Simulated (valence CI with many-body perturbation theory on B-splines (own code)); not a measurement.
Ts CXIII: electric-dipole lines

Computed by configuration interaction combined with many-body perturbation theory (CI+MBPT): three valence electrons over a frozen Dirac-Fock core [He], a basis of 11 s, 11 p, 9 d, 7 f, 5 g, 2 h, 1 i functions for each j, with the one-electron correlation potential Σ1, the two-electron term Σ2, the three-electron term Σ3, Breit, model QED; selected CI, second order for the rest (own B-spline code, finite nucleus).

The last digits are not significant, and no measured levels were compared; by estimate large intervals hold to a few tenths of a per cent, small ones and those within an open d or f shell to about a per cent. The start configuration was taken from a lighter ion of the sequence.

Lines 1 to 50 of 296 in falling wavelength, among levels below 51425 eV, chosen from the strongest by gf and those to the six lowest levels. Wavelengths and rates use the calculated energies. Electric multipoles are in the length gauge, E1 and E2 with the static RPA response of the core. Weak lines are less certain than strong ones. Lines between different terms over intervals too small for the method are left out, as are lines whose strength nearly cancels.

Levels are named by their leading jj configuration (3d3/2^4 stands for four electrons in 3d with j = 3/2), which in mixed levels can hold well under half, so a name can repeat and another be missing. Letters in brackets count levels of one name in rising energy.

```
λ vac (Å)                       Upper                       Lower   A (s⁻¹)  log gf  Branch %
    73.16       (2p1/2^2 4f7/2) J=7/2       (2p1/2^2 4d5/2) J=5/2  4.24e+10   -0.56       0.0
    72.55  (2s 2p1/2 4f7/2) J=7/2 [b]  (2s 2p1/2 4d5/2) J=5/2 [b]  3.95e+10   -0.60       0.0
    72.54      (2s 2p1/2 4f7/2) J=5/2      (2s 2p1/2 4d5/2) J=3/2  3.70e+10   -0.76       0.0
    71.49  (2s 2p1/2 4f7/2) J=7/2 [a]  (2s 2p1/2 4d5/2) J=5/2 [a]  4.49e+10   -0.56       0.0
    70.66      (2s 2p1/2 4f7/2) J=9/2      (2s 2p1/2 4d5/2) J=7/2  4.71e+10   -0.45       0.0
    70.41          (2s^2 4f7/2) J=7/2          (2s^2 4d5/2) J=5/2  4.72e+10   -0.55       0.0
    52.67      (2s 2p1/2 2p3/2) J=5/2          (2s^2 2p3/2) J=3/2  1.78e+09   -2.35       0.2
    33.88      (2s 2p1/2 4f5/2) J=3/2      (2s 2p1/2 4d3/2) J=1/2  2.89e+11   -0.70       0.0
    33.72       (2p1/2^2 4f5/2) J=5/2       (2p1/2^2 4d3/2) J=3/2  4.03e+11   -0.38       0.0
    33.69  (2s 2p1/2 4f5/2) J=5/2 [b]  (2s 2p1/2 4d3/2) J=3/2 [b]  3.27e+11   -0.48       0.0
    33.38  (2s 2p1/2 4f5/2) J=5/2 [a]  (2s 2p1/2 4d3/2) J=3/2 [a]  4.01e+11   -0.40       0.0
    33.22      (2s 2p1/2 4f5/2) J=7/2      (2s 2p1/2 4d3/2) J=5/2  4.14e+11   -0.26       0.0
    33.17          (2s^2 4f5/2) J=5/2          (2s^2 4d3/2) J=3/2  4.19e+11   -0.38       0.0
    32.05       (2p1/2^2 4d5/2) J=5/2       (2p1/2^2 4p3/2) J=3/2  7.83e+11   -0.14       0.0
    31.84      (2s 2p1/2 4d5/2) J=7/2      (2s 2p1/2 4p3/2) J=5/2  7.83e+11   -0.02       0.0
    31.62  (2s 2p1/2 4d5/2) J=5/2 [a]  (2s 2p1/2 4p3/2) J=3/2 [a]  8.04e+11   -0.14       0.0
    31.47  (2s 2p1/2 4d5/2) J=5/2 [b]  (2s 2p1/2 4p3/2) J=3/2 [b]  6.90e+11   -0.21       0.0
    31.42      (2s 2p1/2 4d5/2) J=3/2      (2s 2p1/2 4p3/2) J=1/2  5.62e+11   -0.48       0.0
    31.28          (2s^2 4d5/2) J=5/2          (2s^2 4p3/2) J=3/2  8.35e+11   -0.13       0.0
    30.62  (2s 2p1/2 2p3/2) J=3/2 [b]          (2s^2 2p3/2) J=3/2  6.30e+09   -2.45       0.0
    30.01      (2s 2p1/2 2p3/2) J=1/2          (2s^2 2p3/2) J=3/2  9.55e+09   -2.59       0.0
    29.06          (2s 2p1/2^2) J=1/2          (2s^2 2p1/2) J=1/2  2.29e+10   -2.24     100.0
    29.01       (2p1/2^2 2p3/2) J=3/2  (2s 2p1/2 2p3/2) J=3/2 [b]  1.41e+10   -2.15       0.0
    20.77       (2p1/2^2 2p3/2) J=3/2      (2s 2p1/2 2p3/2) J=5/2  8.31e+10   -1.67       0.0
    19.84       (2p1/2^2 2p3/2) J=3/2  (2s 2p1/2 2p3/2) J=3/2 [a]  1.93e+10   -2.34       0.0
    13.57       (2p1/2^2 3d5/2) J=5/2       (2p1/2^2 3p3/2) J=3/2  2.34e+12   -0.41       0.0
    13.46  (2s 2p1/2 3d5/2) J=5/2 [a]  (2s 2p1/2 3p3/2) J=3/2 [a]  2.37e+12   -0.41       0.0
    13.44      (2s 2p1/2 3d5/2) J=7/2      (2s 2p1/2 3p3/2) J=5/2  2.40e+12   -0.28       0.0
    13.44  (2s 2p1/2 3d5/2) J=5/2 [b]  (2s 2p1/2 3p3/2) J=3/2 [b]  2.02e+12   -0.48       0.0
    13.41      (2s 2p1/2 3d5/2) J=3/2      (2s 2p1/2 3p3/2) J=1/2  1.90e+12   -0.69       0.0
    13.27          (2s^2 3d5/2) J=5/2          (2s^2 3p3/2) J=3/2  2.53e+12   -0.40       0.0
    6.873  (2s 2p1/2 4d3/2) J=3/2 [b]  (2s 2p1/2 4p1/2) J=1/2 [b]  3.10e+13   -0.06       0.5
    6.858      (2s 2p1/2 4d3/2) J=1/2  (2s 2p1/2 4p1/2) J=1/2 [b]  4.59e+13   -0.19       0.6
    6.837  (2s 2p1/2 4p3/2) J=3/2 [b]     (2s 2p1/2 4s) J=1/2 [b]  3.41e+13   -0.02       3.6
    6.834      (2s 2p1/2 4p3/2) J=1/2     (2s 2p1/2 4s) J=1/2 [b]  5.19e+13   -0.14       3.8
    6.787       (2p1/2^2 4p3/2) J=3/2          (2p1/2^2 4s) J=1/2  6.09e+13    0.23       5.5
    6.783          (2s^2 4d3/2) J=3/2          (2s^2 4p1/2) J=1/2  5.77e+13    0.20       1.0
    6.782       (2p1/2^2 4d3/2) J=3/2       (2p1/2^2 4p1/2) J=1/2  5.83e+13    0.21       3.7
    6.769  (2s 2p1/2 4p3/2) J=3/2 [a]     (2s 2p1/2 4s) J=1/2 [a]  6.12e+13    0.23      10.9
    6.764      (2s 2p1/2 4d3/2) J=5/2      (2s 2p1/2 4p1/2) J=3/2  5.87e+13    0.38       4.1
    6.764  (2s 2p1/2 4d3/2) J=3/2 [a]  (2s 2p1/2 4p1/2) J=1/2 [a]  5.59e+13    0.19       1.9
    6.761          (2s^2 4p3/2) J=3/2             (2s^2 4s) J=1/2  6.44e+13    0.25      20.1
    6.760      (2s 2p1/2 4p3/2) J=5/2         (2s 2p1/2 4s) J=3/2  6.45e+13    0.42      22.9
    6.752  (2s 2p1/2 4p3/2) J=3/2 [b]         (2s 2p1/2 4s) J=3/2  2.87e+13   -0.11       3.0
    6.736  (2s 2p1/2 4d3/2) J=3/2 [b]      (2s 2p1/2 4p1/2) J=3/2  2.62e+13   -0.15       0.4
    2.850  (2s 2p1/2 3d3/2) J=3/2 [b]  (2s 2p1/2 3p1/2) J=1/2 [b]  1.02e+14   -0.30       0.7
    2.844      (2s 2p1/2 3d3/2) J=1/2  (2s 2p1/2 3p1/2) J=1/2 [b]  1.40e+14   -0.47       0.8
    2.820  (2s 2p1/2 3p3/2) J=3/2 [b]     (2s 2p1/2 3s) J=1/2 [b]  1.19e+14   -0.25      14.0
    2.817      (2s 2p1/2 3p3/2) J=1/2     (2s 2p1/2 3s) J=1/2 [b]  1.79e+14   -0.37       8.7
    2.788       (2p1/2^2 3p3/2) J=3/2          (2p1/2^2 3s) J=1/2  2.58e+14    0.08      22.1
```

**Question.** How does gf follow from A for the line at 31.47 Å?

**Answer.** gf = 1.4992 × (2J+1)_upper × A / σ², with σ = 3177341 cm⁻¹ and 2J+1 = 6: gf = 0.615.

Cost: the run behind this took 2.1 min of wall time on one thread of Arm Neoverse V1. The host was shared, so the time is rough.
